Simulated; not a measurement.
Np V, configuration [Rn] 5f3. Calculated with a radial shooting solver on a logarithmic mesh with Libxc functionals: scalar-relativistic Kohn-Sham, TASK exchange with Perdew-Wang LDA correlation, spin-polarised, spherical densities, finite nucleus; open shells are filled with parallel spins first (spin-orbit coupling, left out, can overturn this in heavy ions); meta-GGA in the generalised Kohn-Sham scheme; Fermi nuclear charge, rms radius 5.7436 fm.

Local quantities along the radius. ELF = 1/(1 + alpha^2) is the electron localisation function; alpha = (tau - tau_W)/tau_unif compares the Pauli kinetic energy density with that of the uniform gas (summed over spins). tau is taken from the large components.

r (bohr)     ELF    alpha
0.0007255  1.000  0.01836
0.0009677  1.000  0.02057
0.001301   0.999  0.02387
0.001735   0.999  0.02868
0.002333   0.999  0.03646
0.003112   0.998  0.04907
0.004183   0.995  0.07235
0.00558    0.987   0.1166
0.007502   0.956   0.2148
0.01001    0.842   0.4335
0.01345    0.552   0.9011
0.01794    0.343    1.383
0.02412    0.428    1.156
0.03217    0.669   0.7028
0.04326    0.736   0.5986
0.05769    0.521   0.9598
0.07757    0.357    1.341
0.1035     0.613   0.7947
0.1391     0.670   0.7016
0.1855     0.329    1.428
0.2494     0.536   0.9303
0.3327     0.710   0.6386
0.4473     0.395    1.237
0.5965     0.444    1.119
0.802      0.630   0.7658
1.07       0.399    1.226
1.438      0.532   0.9387
1.918      0.655   0.7261
2.579      0.339    1.397
3.44       0.021    6.775
4.625      0.000    89.47

On this mesh the ELF has minima near r = 0.018, 0.078, 0.19, 0.52, 1.1 bohr, which separate the shells, and maxima near 0.043 (0.74), 0.12 (0.70), 0.33 (0.71), 0.80 (0.63), 1.9 (0.65).

The run behind this took 0.35 s on one thread (processor not recorded).
